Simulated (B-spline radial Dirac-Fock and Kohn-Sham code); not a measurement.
**Compton profile of Cf¹⁸⁺**

System: the Cf¹⁸⁺ ion, 1s2 2s2 2p6 3s2 3p6 3d10 4s2 4p6 4d10 4f14 5s2 5p6 5d10 6s2.

Model: the impulse approximation on configuration-average Dirac-Fock orbitals. Program: an atomic code on a B-spline grid. pz is in atomic units of momentum; subshell profiles are per electron, for a selection of subshells; open shells are spread over both j values by their weights.

```
 pz   J total   J 2s1/2   J 4f7/2   J 5p1/2   J 6s1/2
  0     5.519    0.0242    0.0423     0.131     0.343
0.2     5.496    0.0242    0.0423     0.131     0.333
0.3     5.467    0.0242    0.0423     0.131     0.321
0.4     5.427    0.0242    0.0423     0.131     0.305
0.5     5.379    0.0242    0.0423     0.131     0.286
0.6     5.324    0.0242    0.0423     0.130     0.264
0.8     5.198    0.0242    0.0423     0.130     0.216
  1     5.061    0.0241    0.0423     0.129     0.169
1.2     4.925    0.0241    0.0423     0.127     0.127
1.4     4.795    0.0241    0.0423     0.125    0.0946
1.6     4.672    0.0240    0.0423     0.121    0.0722
1.8     4.553    0.0240    0.0423     0.117    0.0590
  2     4.435    0.0240    0.0423     0.111    0.0528
2.5     4.111    0.0238    0.0423    0.0931    0.0506
  3     3.730    0.0237    0.0422    0.0723    0.0459
  4     2.952    0.0233    0.0420    0.0355    0.0206
  5     2.404    0.0227    0.0412    0.0164   0.00878
  7     1.818    0.0214    0.0368    0.0111   0.00676
 10     1.179    0.0189    0.0250   0.00590   0.00136
 15    0.5898    0.0141   0.00893   0.00117  0.000802
 20    0.3413   0.00946   0.00268  0.000979  0.000194
 30    0.1407   0.00337  0.000246  0.000156  9.17e-05
 40   0.06865   0.00112  2.86e-05  6.65e-05  3.74e-05
 60   0.02282  0.000566    < 1e-6  4.53e-05  3.56e-06
100  0.005621  0.000376    < 1e-6  7.89e-06  2.35e-06
```

J(0) = 5.519. The 5d5/2 subshell gives the largest part, 13 %.

Mean momentum ⟨p⟩ by subshell (a.u.): 1s1/2 127, 2s1/2 44.8, 2p1/2 57.8, 2p3/2 44.5, 3s1/2 21.9, 3p1/2 26.1, 3p3/2 22.1, 3d3/2 26.5, 3d5/2 25.4, 4s1/2 11.8, 4p1/2 13.3, 4p3/2 11.7, 4d3/2 13.2, 4d5/2 12.8, 4f5/2 14.1, 4f7/2 13.9, 5s1/2 6.24, 5p1/2 6.74, 5p3/2 6.05, 5d3/2 6.41, 5d5/2 6.21, 6s1/2 3.69.

Values without a named source are computed, but for edge energies of neutral atoms, which are taken from tables.
